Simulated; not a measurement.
The structure below was handed to an optimiser as a first guess. B2Cl4, start arrangement: two intended bridges, folded.

```xyz
6

B     -0.2060    -0.2700    -1.1160
B     -0.2060    -0.2700     1.1160
Cl    -0.2060    -0.2700    -2.9760
Cl    -0.2060    -0.2700     2.9760
Cl     1.4643    -0.2700     0.0000
Cl    -0.6403     1.3501     0.0000
```
Charge 0, spin multiplicity 1.

### Question
Does this structure survive relaxation with B3LYP (VWN5)-D3(BJ)/def2-TZVP, restricted, and what comes out?

### Answer
After 9 energy evaluations the energy has fallen by 328.7 kJ/mol and the atoms rearrange to a network that is three-dimensional, 7 bonds (2 B with 4 neighbours, 2 Cl with 1 neighbour, 2 Cl with 2 neighbours). Against the start: Newly counted as bonds: B1–B2 (2.23 → 1.56 Å). The end point (C2v): saddle of order 2, 406i, 136i cm⁻¹. The lowest imaginary mode moves mainly B1, B2. The symmetry of the start probably held the run here.
Followed downhill from there, the structure relaxes by a further 179.6 kJ/mol and now the atoms rearrange to a network that is three-dimensional, 5 bonds (2 B with 3 neighbours, 4 Cl with 1 neighbour), SMILES ClB(Cl)B(Cl)Cl. No longer counted as bonds: B1–Cl6 (2.08 → 2.97 Å), B2–Cl5 (2.08 → 2.97 Å). The end point (D2d): minimum.

Final geometry:
```xyz
6

B      0.4167    -0.3199    -0.6551
B     -0.4167     0.3199     0.6551
Cl    -0.4625    -0.9945    -2.0094
Cl    -0.8413    -0.7037     2.0094
Cl     2.1665    -0.3137    -0.6697
Cl    -0.8627     2.0119     0.6697
```

Bonds are judged by distance (1.2 times the sum of covalent radii, 1.32 for bridging hydrogen, 1.5 where pieces are held stiffly; atoms across a flat four-ring of two O, N, S or halogen bridges, and doubly bridged s-block atoms, are not joined).
